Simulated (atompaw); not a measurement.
**Cutoff test, Tm, PAW (atompaw)**

atompaw 4.2.0.5 input, output lines left out:

```
Tm 69
GGA-PBE scalarrelativistic loggrid 2001 logderivrange -2 5 176
6 6 5 4 0 0
6 1 0
5 2 1
4 3 12
0 0 0
c
c
c
c
c
v
c
c
c
c
v
c
c
v
c
2
3.00 2.85 2.50 1.60
y
1.75
n
y
3.25
n
y
2.45
n
custom polynom2 7 10 vanderbiltortho gaussian
bessel
3.00
3.00
3.00
2.05
3.00
3.00
```

The pseudo-atom Hamiltonian at the reference potential is diagonalised in spherical Bessel functions j_l(qr) that vanish at 20 bohr, with q² up to the cutoff. All-electron valence levels (Ry): 6s -0.3302, 6p -0.0982, 5d -0.1450.

**Question.** How do the lowest levels (Ry) of each channel move with the cutoff, and are there ghosts?

**Answer.**

```
cutoff (Ry)     s #1     s #2     p #1     p #2     d #1    f #1    f #2  Σ f·Δε (mRy)
          8  -0.3300  -0.0031  -0.0982   0.0441  -0.1315  0.0973  0.2103          13.9
         10  -0.3301  -0.0031  -0.0983  -0.0319  -0.1391  0.0973  0.2103           6.0
         15  -0.3301  -0.0031  -0.5509  -0.0981  -0.1424  0.0973  0.2103           2.6
         18  -0.3301  -0.0031  -0.5905  -0.0982  -0.1434  0.0973  0.2103           1.6
         25  -0.3302  -0.0031  -0.6088  -0.0982  -0.1444  0.0973  0.2103           0.6
         30  -0.3302  -0.0031  -0.6105  -0.0982  -0.1445  0.0973  0.2103           0.5
        400  -0.3302  -0.0031  -0.6121  -0.0982  -0.1450  0.0973  0.2103           0.0
```

Result: ghost state, extra bound levels that the all-electron valence spectrum of the same l lacks: p at -8.3 eV (a true bound ghost makes a file unfit for plane-wave use); 10 mRy is reached at 10 Ry and 1 mRy at 21 Ry.

The atompaw run behind this took 30 s (wall time) on one thread (processor not recorded).
